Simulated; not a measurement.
Question: Successive ionisation energies (eV) of one element, from differences of total energies of ions in their ground configurations, starting at charge 0: 6.872, 11.100, 16.132, 46.171, 57.372, 68.991, 80.982, 93.299, 105.88, 134.53, 148.36, 239.21, 263.04, 287.38, 312.18, 337.45, 363.16, 389.31, 415.86, 442.82, 470.16, 586.09. Method: non-relativistic Kohn-Sham, LDA (Slater exchange, Perdew-Wang correlation), spin-unpolarised, spherical densities, point nucleus; relativity is left out, which matters for an element this heavy; computed with a radial shooting solver on a logarithmic mesh with Libxc functionals. Which element is it?

Answer: Actinium (Z = 89). The first species listed is Ac in [Rn] 6d1 7s2, the last Ac21+ in [Xe] 4f14.

Timing: 23 timed runs behind this needed 0.14 to 5.8 s of wall time each (median 0.16 s), on one thread (processor not recorded).
